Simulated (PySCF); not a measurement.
Compound: C6H12Si.
Cartesian coordinates in Å at the GFN2-xTB level; atoms count from 1:
```
atom  x, y, z in Å
C1     2.2952   -0.5036    0.2686
C2     2.1769    0.7476   -0.5475
C3     1.0172   -0.1986   -0.4543
C4    -0.2177    0.1851    0.3145
C5    -1.2693    0.9536   -0.5224
Si6   -2.6697   -0.1661    0.1330
C7    -1.0816   -1.0194    0.7621
H8     2.9228   -1.3005   -0.1013
H9     2.3040   -0.4104    1.3443
H10    2.7230    0.8084   -1.4768
H11    2.1055    1.6907   -0.0268
H12    0.8042   -0.7938   -1.3362
H13    0.0728    0.7792    1.1840
H14   -1.0787    0.8468   -1.5891
H15   -1.3069    2.0192   -0.3086
H16   -3.4776   -0.8845   -0.8527
H17   -3.5175    0.4277    1.1683
H18   -0.9965   -1.2510    1.8213
H19   -0.8160   -1.9212    0.2123
```

Computed, not measured: TDDFT PBE0/def2-SVPD, vertical, gas phase, core orbitals frozen in the response (PySCF).

Frontier orbitals with the atoms that hold most of them (Löwdin shares over 4%, at most four atoms; ? is withheld):

```
orbital  ε (eV)                             atoms
 HOMO-3   -8.78    C1 23%, C2 23%, C3 10%, Si6 8%
 HOMO-2   -7.94    C7 19%, C5 19%, C3 11%, C4 10%
 HOMO-1   -7.75   C3 17%, C5 17%, C7 16%, Si6 16%
   HOMO   -7.72   C4 14%, Si6 13%, C7 13%, C5 12%
   LUMO    0.34                                 ?
 LUMO+1    0.73     Si6 29%, C7 8%, C5 7%, H17 7%
 LUMO+2    1.06  H13 12%, H9 10%, H11 10%, Si6 8%
```

Which atoms hold the LUMO, and with what shares?

Si6 (bonded to 2 C and 2 H) 35%; H16 (bonded to Si) 12%; H17 (bonded to Si) 11%; C7 (bonded to C, Si and 2 H) 10%. By element: silicon 35%, hydrogen 24% or more, carbon 10% or more.

The HOMO–LUMO gap is 8.06 eV. Where does the response calculation put the lowest singlet, and from which orbitals?

S1 is at 6.83 eV (f = 0.013), 1.24 eV below the gap, made of HOMO→LUMO (94%). Without the coupling terms of the response equations the lowest excitation would equal the gap.

Next come S2 at 7.11 eV (f 0.143), HOMO-1→LUMO (57%), HOMO-2→LUMO (39%); S3 at 7.29 eV (f 0.091), HOMO-2→LUMO (58%), HOMO-1→LUMO (40%); S4 at 7.31 eV (f 0.013), HOMO-1→LUMO+1 (78%), HOMO-2→LUMO+1 (17%); S5 at 7.33 eV (f 0.0029), HOMO→LUMO+1 (94%).

Löwdin shares depend on the basis, the more so with diffuse functions.

One conformer stands for the species.

Without π bonds the low states may be Rydberg-like; a valence basis with one diffuse set may place them up to an eV too high.

Timing: the TDDFT PBE0/def2-SVPD run behind this (19 atoms in its input) took 49 s on one thread of Arm Neoverse V1, with a peak memory of 0.99 GiB. The host was shared with other jobs, which can slow a run.
